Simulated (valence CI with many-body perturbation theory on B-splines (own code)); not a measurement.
**Forbidden lines of Cm XCI**

Computed by relativistic CI+MBPT: four valence electrons over a frozen Dirac-Fock core [He], radial functions for each j: 11 s, 11 p, 10 d, 8 f, 5 g, 2 h, with the one-electron correlation potential Σ1 (screened to all orders), the two-electron term Σ2, the three-electron term Σ3, Breit, model QED; selected single and double excitations, second order for the rest, scaled by the run's own slope (own B-spline code, finite nucleus).

No measured spectrum was set against this ion. As an estimate, large intervals hold to a few tenths of a per cent, small ones and those within an open d or f shell to about a per cent. Among the levels kept, up to 990 cm⁻¹ of a level comes from second order outside the variational space, and about a tenth of that is noise between levels of different J, which matters for small intervals.

Lines 51 to 100 of 100 in falling wavelength, among levels below 233270 × 10³ cm⁻¹, chosen from the decays that carry over 1 % of a level's rate. Wavelengths and rates use the calculated energies. Electric multipoles are in the length gauge, E1 and E2 with the static RPA response of the core. S is in atomic units (e²a₀⁴ for E2 and M2, e²a₀⁶ for E3), for M1 in squared Bohr magnetons. Weak lines are less certain than strong ones. Lines between different terms over intervals too small for the method are left out, as are lines whose strength nearly cancels. The highest levels of a list are the least certain.

Levels are named by their leading jj configuration (3d3/2^4 stands for four electrons in 3d with j = 3/2), which in mixed levels can hold well under half, so a name can repeat and another be missing. Letters in brackets count levels of one name in rising energy.

```tsv
λ vac (nm)	Upper	Lower	Type	A (s⁻¹)	S (a.u.)
0.05768	(2s^2 2p3/2 3p3/2) J=3	(2s^2 2p1/2 2p3/2) J=1	E2	5.65e+12	2.25e-06
0.05767	(2s^2 2p3/2 3p3/2) J=1	(2s^2 2p1/2 2p3/2) J=1	E2	9.23e+11	1.58e-07
0.05760	(2s^2 2p3/2 3p3/2) J=2	(2s^2 2p1/2 2p3/2) J=2	E2	6.46e+12	1.83e-06
0.05756	(2s^2 2p3/2 3p3/2) J=2	(2s^2 2p1/2 2p3/2) J=1	E2	2.81e+12	7.94e-07
0.05749	(2s^2 2p3/2 3p3/2) J=0	(2s^2 2p1/2 2p3/2) J=2	E2	8.12e+12	4.55e-07
0.05729	(2s 2p1/2^2 4p1/2) J=0	(2s 2p1/2^2 2p3/2) J=2	E2	4.49e+12	2.47e-07
0.05719	(2s^2 2p1/2 4p1/2) J=0	(2s^2 2p1/2 2p3/2) J=2	E2	5.42e+12	2.96e-07
0.05680	(2s 2p1/2 2p3/2 3d5/2) J=5	(2s 2p1/2^2 2p3/2) J=2	E3	1.49e+11	9.95e-08
0.05677	(2s 2p1/2 2p3/2 3p3/2) J=4	(2s^2 2p1/2 2p3/2) J=2	M2	4.10e+11	1.94e-07
0.05653	(2s 2p1/2 2p3/2 3d3/2) J=2 [a]	(2s^2 2p1/2 2p3/2) J=1	E2	1.85e+13	4.76e-06
0.05653	(2s^2 2p3/2 3d5/2) J=4	(2s^2 2p1/2 2p3/2) J=2	M2	3.16e+11	1.47e-07
0.05653	(2s^2 2p3/2 3d5/2) J=4	(2s^2 2p1/2 2p3/2) J=2	E3	6.11e+10	3.22e-08
0.05652	(2p1/2^2 2p3/2 3d3/2) J=2	(2s 2p1/2^2 2p3/2) J=1	E2	2.07e+13	5.32e-06
0.05650	(2s 2p1/2 2p3/2 3d3/2) J=3 [a]	(2s^2 2p1/2 2p3/2) J=1	E2	3.11e+13	1.12e-05
0.05650	(2p1/2^2 2p3/2 3d3/2) J=3	(2s 2p1/2^2 2p3/2) J=1	E2	3.29e+13	1.18e-05
0.05649	(2s^2 2p3/2 3d5/2) J=4	(2s^2 2p1/2 2p3/2) J=1	E3	1.09e+11	5.70e-08
0.05646	(2s 2p1/2^2 3d3/2) J=2	(2s^2 2p1/2^2) J=0	E2	4.55e+13	1.17e-05
0.05645	(2s 2p1/2 2p3/2 3d3/2) J=4	(2s^2 2p1/2 2p3/2) J=2	E2	4.33e+13	2.00e-05
0.05619	(2p1/2^2 2p3/2 3d3/2) J=2	(2s 2p1/2^2 2p3/2) J=2	E2	4.32e+13	1.08e-05
0.05618	(2s 2p1/2 2p3/2 3d3/2) J=2 [c]	(2s^2 2p1/2 2p3/2) J=2	E2	1.38e+13	3.45e-06
0.05618	(2s 2p1/2 2p3/2 3d3/2) J=3 [c]	(2s^2 2p1/2 2p3/2) J=2	E2	1.96e+13	6.84e-06
0.05617	(2p1/2^2 2p3/2 3d3/2) J=3	(2s 2p1/2^2 2p3/2) J=2	E2	2.94e+13	1.03e-05
0.05615	(2p1/2^2 2p3/2 3d3/2) J=1	(2s 2p1/2^2 2p3/2) J=2	E2	5.69e+13	8.50e-06
0.05614	(2s 2p1/2 2p3/2 3d3/2) J=2 [c]	(2s^2 2p1/2 2p3/2) J=1	E2	2.00e+13	4.99e-06
0.05614	(2s 2p1/2 2p3/2 3d3/2) J=3 [c]	(2s^2 2p1/2 2p3/2) J=1	E2	7.09e+12	2.47e-06
0.05612	(2p1/2^2 2p3/2 3d3/2) J=0	(2s 2p1/2^2 2p3/2) J=2	E2	6.19e+13	3.08e-06
0.05611	(2s 2p1/2 2p3/2 3d3/2) J=1 [c]	(2s^2 2p1/2 2p3/2) J=1	E2	3.66e+13	5.44e-06
0.05574	(2s 2p1/2 2p3/2 3d5/2) J=4 [a]	(2s^2 2p1/2 2p3/2) J=2	E2	2.86e+12	1.23e-06
0.05571	(2s 2p1/2^2 4p3/2) J=2	(2s 2p1/2^2 2p3/2) J=2	E2	2.20e+12	5.28e-07
0.05567	(2s^2 2p1/2 4p3/2) J=2	(2s^2 2p1/2 2p3/2) J=2	E2	2.78e+12	6.64e-07
0.05563	(2s^2 2p1/2 4p3/2) J=2	(2s^2 2p1/2 2p3/2) J=1	E2	3.20e+12	7.62e-07
0.05562	(2p1/2^2 2p3/2 3d5/2) J=2	(2s 2p1/2^2 2p3/2) J=1	E2	4.38e+13	1.04e-05
0.05561	(2s 2p1/2 2p3/2 3d5/2) J=2 [a]	(2s^2 2p1/2 2p3/2) J=1	E2	4.19e+13	9.95e-06
0.05554	(2s 2p1/2 2p3/2 3d5/2) J=1 [a]	(2s^2 2p1/2 2p3/2) J=1	E2	7.05e+13	9.98e-06
0.05553	(2s 2p1/2^2 3d5/2) J=2	(2s^2 2p1/2^2) J=0	E2	8.03e+13	1.89e-05
0.05552	(2s 2p1/2 2p3/2 3d5/2) J=2 [b]	(2s^2 2p1/2 2p3/2) J=2	E2	6.92e+13	1.63e-05
0.05551	(2p1/2^2 2p3/2 3d5/2) J=1	(2s 2p1/2^2 2p3/2) J=1	E2	5.75e+13	8.13e-06
0.05547	(2s 2p1/2 2p3/2 3d5/2) J=1 [b]	(2s^2 2p1/2 2p3/2) J=2	E2	7.38e+13	1.04e-05
0.05544	(2s 2p1/2 2p3/2 3d5/2) J=0	(2s^2 2p1/2 2p3/2) J=2	E2	8.04e+13	3.76e-06
0.05535	(2s 2p1/2^2 4f7/2) J=3	(2s 2p1/2^2 2p3/2) J=1	E2	3.63e+13	1.18e-05
0.05535	(2p1/2^2 2p3/2 3d5/2) J=4	(2s 2p1/2^2 2p3/2) J=2	E2	7.67e+13	3.20e-05
0.05531	(2s 2p1/2 2p3/2 3d5/2) J=4 [c]	(2s^2 2p1/2 2p3/2) J=2	E2	5.69e+13	2.37e-05
0.05531	(2s 2p1/2 2p3/2 3d5/2) J=3 [c]	(2s^2 2p1/2 2p3/2) J=1	E2	3.22e+13	1.04e-05
0.05524	(2p1/2^2 2p3/2 3p3/2) J=3	(2s^2 2p1/2 2p3/2) J=1	E2	2.76e+13	8.85e-06
0.05504	(2s 2p1/2^2 4f7/2) J=4	(2s 2p1/2^2 2p3/2) J=2	E2	1.91e+13	7.74e-06
0.05498	(2s^2 2p1/2 4f7/2) J=4	(2s^2 2p1/2 2p3/2) J=2	E2	1.99e+13	8.06e-06
0.05495	(2s^2 2p1/2 4f7/2) J=3	(2s^2 2p1/2 2p3/2) J=1	E2	1.65e+13	5.18e-06
0.04555	(2s^2 2p1/2 4p3/2) J=2	(2s^2 2p1/2^2) J=0	E2	3.27e+12	2.86e-07
0.04520	(2s^2 2p1/2 4f5/2) J=2	(2s^2 2p1/2^2) J=0	E2	2.57e+13	2.16e-06
0.04476	(2s 2p1/2^2 4d3/2) J=2	(2s^2 2p1/2^2) J=0	E2	9.88e+12	7.92e-07
```

Timing: the calculation behind this took 2.2 min of wall time on one thread of Intel Xeon Platinum 8259CL (Skylake/Cascade Lake). The host was shared, so the time is rough.
